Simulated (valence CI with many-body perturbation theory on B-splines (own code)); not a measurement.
# Rf⁹⁷⁺: E2, M1 decay

Method: configuration interaction combined with many-body perturbation theory (CI+MBPT): five valence electrons over a frozen Dirac-Fock core [He], a basis of 11 s, 11 p, 10 d, 8 f, 5 g, 2 h functions for each j, with the one-electron correlation potential Σ1, the two-electron term Σ2, the three-electron term Σ3, Breit, model QED; selected CI, second order for the rest, scaled by the run's own slope (own B-spline code, finite nucleus).

No measured spectrum was set against this ion. As an estimate, large intervals hold to a few tenths of a per cent, small ones and those within an open d or f shell to about a per cent. Among the levels kept, up to 6800 cm⁻¹ of a level comes from second order outside the variational space, and about a tenth of that is noise between levels of different J, which matters for small intervals.

Lines 1 to 50 of 95 in falling wavelength, among levels below 31673 eV, chosen from the decays that carry over 1 % of a level's rate. Wavelengths and rates use the calculated energies. Electric multipoles are in the length gauge, E1 and E2 with the static RPA response of the core. S is in atomic units (e²a₀⁴ for E2 and M2, e²a₀⁶ for E3), for M1 in squared Bohr magnetons. Weak lines are less certain than strong ones. Lines between different terms over intervals too small for the method are left out, as are lines whose strength nearly cancels. The highest levels of a list are the least certain.

Levels are named by their leading jj configuration (3d3/2^4 stands for four electrons in 3d with j = 3/2), which in mixed levels can hold well under half, so a name can repeat and another be missing. Letters in brackets count levels of one name in rising energy.

| λ vac (nm) | Upper | Lower | Type | A (s⁻¹) | S (a.u.) |
| --- | --- | --- | --- | --- | --- |
| 0.4169 | (2s 2p1/2^2 2p3/2 3d5/2) J=9/2 | (2s 2p1/2^2 2p3/2 3s) J=5/2 | E2 | 2.85e+10 | 3.21e-04 |
| 0.4160 | (2s^2 2p1/2 2p3/2 3d5/2) J=9/2 | (2s^2 2p1/2 2p3/2 3s) J=5/2 | E2 | 2.88e+10 | 3.21e-04 |
| 0.2700 | (2s^2 2p1/2^2 6h11/2) J=11/2 | (2s^2 2p1/2^2 4f7/2) J=7/2 | E2 | 2.62e+12 | 4.03e-03 |
| 0.2653 | (2s^2 2p1/2^2 6h9/2) J=9/2 | (2s^2 2p1/2^2 4f5/2) J=5/2 | E2 | 2.53e+12 | 2.97e-03 |
| 0.1676 | (2s^2 2p1/2 2p3/2^2) J=3/2 | (2s^2 2p1/2^2 2p3/2) J=3/2 | M1 | 3.28e+12 | 2.29e+00 |
| 0.1672 | (2s^2 2p1/2 2p3/2^2) J=5/2 | (2s^2 2p1/2^2 2p3/2) J=3/2 | M1 | 5.41e+11 | 5.62e-01 |
| 0.1672 | (2s^2 2p1/2 2p3/2^2) J=5/2 | (2s^2 2p1/2^2 2p3/2) J=3/2 | E2 | 9.58e+10 | 6.71e-06 |
| 0.1669 | (2s^2 2p1/2 2p3/2 3p3/2) J=5/2 [a] | (2s^2 2p1/2^2 3p3/2) J=3/2 | M1 | 2.06e+12 | 2.13e+00 |
| 0.1668 | (2s^2 2p1/2 2p3/2 3p3/2) J=1/2 [a] | (2s^2 2p1/2^2 3p3/2) J=3/2 | M1 | 1.55e+12 | 5.33e-01 |
| 0.1667 | (2s^2 2p1/2 2p3/2 3d5/2) J=7/2 [a] | (2s^2 2p1/2^2 3d5/2) J=5/2 | M1 | 1.95e+12 | 2.68e+00 |
| 0.1667 | (2s^2 2p1/2 2p3/2 3p3/2) J=3/2 [a] | (2s^2 2p1/2^2 3p3/2) J=3/2 | M1 | 8.66e+11 | 5.95e-01 |
| 0.1667 | (2s^2 2p1/2 2p3/2 3p1/2) J=1/2 | (2s^2 2p1/2^2 3p1/2) J=1/2 | M1 | 2.22e+12 | 7.61e-01 |
| 0.1666 | (2s^2 2p3/2^3) J=3/2 | (2s^2 2p1/2 2p3/2^2) J=1/2 | M1 | 8.26e+11 | 5.66e-01 |
| 0.1666 | (2s^2 2p1/2 2p3/2 3p1/2) J=3/2 [a] | (2s^2 2p1/2^2 3p1/2) J=1/2 | M1 | 1.53e+12 | 1.05e+00 |
| 0.1665 | (2s^2 2p1/2 2p3/2 3d5/2) J=9/2 | (2s^2 2p1/2^2 3d5/2) J=5/2 | E2 | 5.27e+10 | 6.02e-06 |
| 0.1657 | (2s^2 2p1/2 2p3/2 3p3/2) J=3/2 [b] | (2s^2 2p1/2^2 3p3/2) J=3/2 | M1 | 1.36e+12 | 9.19e-01 |
| 0.1650 | (2s^2 2p1/2 2p3/2^2) J=1/2 | (2s^2 2p1/2^2 2p3/2) J=3/2 | M1 | 1.69e+12 | 5.62e-01 |
| 0.1650 | (2s^2 2p1/2 2p3/2^2) J=1/2 | (2s^2 2p1/2^2 2p3/2) J=3/2 | E2 | 7.32e+10 | 1.60e-06 |
| 0.1644 | (2s^2 2p3/2^3) J=3/2 | (2s^2 2p1/2 2p3/2^2) J=5/2 | M1 | 8.59e+11 | 5.66e-01 |
| 0.1644 | (2s^2 2p3/2^3) J=3/2 | (2s^2 2p1/2 2p3/2^2) J=5/2 | E2 | 1.56e+11 | 6.70e-06 |
| 0.1644 | (2s^2 2p1/2 2p3/2 3p1/2) J=3/2 [b] | (2s^2 2p1/2^2 3p1/2) J=1/2 | M1 | 7.02e+11 | 4.62e-01 |
| 0.1641 | (2s^2 2p3/2^3) J=3/2 | (2s^2 2p1/2 2p3/2^2) J=3/2 | M1 | 3.40e+12 | 2.23e+00 |
| 0.1301 | (2s^2 2p1/2^2 5g9/2) J=9/2 | (2s^2 2p1/2^2 3d5/2) J=5/2 | E2 | 9.77e+12 | 3.25e-04 |
| 0.1242 | (2s^2 2p1/2^2 5g7/2) J=7/2 | (2s^2 2p1/2^2 3d3/2) J=3/2 | E2 | 9.19e+12 | 1.94e-04 |
| 0.1114 | (2s^2 2p1/2^2 6g9/2) J=9/2 | (2s^2 2p1/2^2 3d5/2) J=5/2 | E2 | 7.18e+12 | 1.10e-04 |
| 0.1069 | (2s^2 2p1/2^2 6g7/2) J=7/2 | (2s^2 2p1/2^2 3d3/2) J=3/2 | E2 | 6.83e+12 | 6.82e-05 |
| 0.07317 | (2s^2 2p1/2 2p3/2 3p1/2) J=1/2 | (2s^2 2p1/2 2p3/2^2) J=1/2 | M1 | 7.47e+11 | 2.17e-02 |
| 0.07316 | (2s^2 2p1/2 2p3/2 3p1/2) J=3/2 [a] | (2s^2 2p1/2 2p3/2^2) J=1/2 | E2 | 1.69e+12 | 1.26e-06 |
| 0.07316 | (2s^2 2p1/2 2p3/2 3p1/2) J=3/2 [a] | (2s^2 2p1/2 2p3/2^2) J=1/2 | M1 | 4.20e+11 | 2.44e-02 |
| 0.07313 | (2s^2 2p1/2 2p3/2 3p1/2) J=5/2 | (2s^2 2p1/2 2p3/2^2) J=1/2 | E2 | 3.83e+12 | 4.30e-06 |
| 0.07284 | (2s^2 2p1/2^2 3p1/2) J=1/2 | (2s^2 2p1/2^2 2p3/2) J=3/2 | E2 | 1.96e+13 | 7.19e-06 |
| 0.07284 | (2s^2 2p1/2^2 3p1/2) J=1/2 | (2s^2 2p1/2^2 2p3/2) J=3/2 | M1 | 2.25e+12 | 6.45e-02 |
| 0.07275 | (2s^2 2p1/2 2p3/2 3p1/2) J=1/2 | (2s^2 2p1/2 2p3/2^2) J=5/2 | E2 | 3.98e+12 | 1.45e-06 |
| 0.07273 | (2s^2 2p1/2 2p3/2 3p1/2) J=3/2 [a] | (2s^2 2p1/2 2p3/2^2) J=5/2 | M1 | 1.45e+12 | 8.27e-02 |
| 0.07273 | (2s^2 2p1/2 2p3/2 3p1/2) J=3/2 [a] | (2s^2 2p1/2 2p3/2^2) J=5/2 | E2 | 3.85e+11 | 2.80e-07 |
| 0.07272 | (2s^2 2p1/2 2p3/2 3p1/2) J=3/2 [b] | (2s^2 2p1/2 2p3/2^2) J=1/2 | E2 | 2.15e+12 | 1.56e-06 |
| 0.07270 | (2s^2 2p1/2 2p3/2 3p1/2) J=5/2 | (2s^2 2p1/2 2p3/2^2) J=5/2 | E2 | 1.11e+13 | 1.20e-05 |
| 0.07270 | (2s^2 2p1/2 2p3/2 3p1/2) J=5/2 | (2s^2 2p1/2 2p3/2^2) J=5/2 | M1 | 1.07e+12 | 9.13e-02 |
| 0.07268 | (2s^2 2p1/2 2p3/2 3p1/2) J=1/2 | (2s^2 2p1/2 2p3/2^2) J=3/2 | E2 | 5.98e+12 | 2.16e-06 |
| 0.07268 | (2s^2 2p1/2 2p3/2 3p1/2) J=1/2 | (2s^2 2p1/2 2p3/2^2) J=3/2 | M1 | 1.91e+12 | 5.44e-02 |
| 0.07266 | (2s^2 2p1/2 2p3/2 3p1/2) J=3/2 [a] | (2s^2 2p1/2 2p3/2^2) J=3/2 | E2 | 1.13e+13 | 8.17e-06 |
| 0.07263 | (2s^2 2p1/2 2p3/2 3p1/2) J=5/2 | (2s^2 2p1/2 2p3/2^2) J=3/2 | E2 | 2.77e+12 | 3.00e-06 |
| 0.07230 | (2s^2 2p1/2 2p3/2 3p1/2) J=3/2 [b] | (2s^2 2p1/2 2p3/2^2) J=5/2 | E2 | 1.07e+13 | 7.58e-06 |
| 0.07230 | (2s^2 2p1/2 2p3/2 3p1/2) J=3/2 [b] | (2s^2 2p1/2 2p3/2^2) J=5/2 | M1 | 3.69e+11 | 2.07e-02 |
| 0.07223 | (2s^2 2p1/2 2p3/2 3p1/2) J=3/2 [b] | (2s^2 2p1/2 2p3/2^2) J=3/2 | E2 | 1.40e+12 | 9.82e-07 |
| 0.07223 | (2s^2 2p1/2 2p3/2 3p1/2) J=3/2 [b] | (2s^2 2p1/2 2p3/2^2) J=3/2 | M1 | 1.07e+12 | 5.96e-02 |
| 0.06525 | (2s 2p1/2^2 2p3/2 3p3/2) J=7/2 | (2s 2p1/2^2 2p3/2^2) J=3/2 | E2 | 8.12e+11 | 6.86e-07 |
| 0.06463 | (2s 2p1/2^2 2p3/2 3p3/2) J=7/2 | (2s 2p1/2^2 2p3/2^2) J=5/2 | E2 | 7.71e+12 | 6.21e-06 |
| 0.06463 | (2s^2 2p1/2 2p3/2 3p3/2) J=3/2 [b] | (2s^2 2p1/2 2p3/2^2) J=1/2 | E2 | 4.41e+12 | 1.78e-06 |
| 0.06461 | (2s^2 2p1/2 2p3/2 3p3/2) J=5/2 [b] | (2s^2 2p1/2 2p3/2^2) J=1/2 | E2 | 4.49e+12 | 2.71e-06 |

Time and hardware: the run behind this took 76 s of wall time on one thread of Intel Xeon 6975P-C (Granite Rapids). The host was shared with other jobs.
